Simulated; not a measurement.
A geometry optimisation was started from the structure below. C5H10S, drawn as [CH]C(C)(C)CS.

```xyz
16

C     -0.9669     0.4484     1.2256
C     -0.0387    -0.1364     0.1453
C      0.9897     0.9437    -0.2713
S      2.1812     0.3658    -1.5326
C      0.6930    -1.3471     0.7325
C     -0.8849    -0.5818    -1.0634
H     -0.3814     0.7610     2.1175
H     -1.5108     1.3358     0.8354
H     -1.7179    -0.3042     1.5504
H      1.5636     1.2890     0.6165
H      0.4580     1.8267    -0.6871
H      2.9441    -0.3690    -0.6055
H     -0.0195    -2.1401     1.0470
H     -1.3832     0.2928    -1.5345
H     -1.6709    -1.3014    -0.7471
H     -0.2556    -1.0835    -1.8288
```
Charge 0, spin multiplicity 1.

Method: PBE0-D3(BJ)/def2-TZVP, restricted as run.

After 29 energy evaluations the energy has fallen by 354.8 kJ/mol and it rearranges, SMILES CC1(CS)CC1. Against the intended bonding: No longer counted as bonds: C1–H7 (1.11 → 2.22 Å). Newly counted as bonds: C1–C5 (2.49 → 1.50 Å), C5–H7 (2.74 → 1.08 Å). The end point (C1): minimum.

Final geometry:
```xyz
16

C     -1.0206     0.3707     1.1700
C     -0.1959     0.0472    -0.0413
C      0.8528     1.0574    -0.4214
S      2.2958     0.3682    -1.2827
C      0.0236    -0.7060     1.2357
C     -0.8660    -0.6624    -1.1854
H      0.9227    -0.4991     1.8051
H     -0.8234     1.2986     1.6938
H     -2.0623     0.0735     1.1628
H      1.1943     1.6066     0.4582
H      0.4435     1.7904    -1.1228
H      2.6607    -0.4771    -0.3052
H     -0.3057    -1.7369     1.2790
H     -1.3883     0.0485    -1.8330
H     -1.5991    -1.3839    -0.8193
H     -0.1322    -1.1962    -1.7936
```

Another start of this set ends 50.8 kJ/mol lower at this level (C[C@@H]1SC1(C)C; C1). Bonds are judged by distance (1.2 times the sum of covalent radii, 1.32 for bridging hydrogen, 1.5 where pieces are held stiffly; atoms across a flat four-ring of two O, N, S or halogen bridges, and doubly bridged s-block atoms, are not joined).
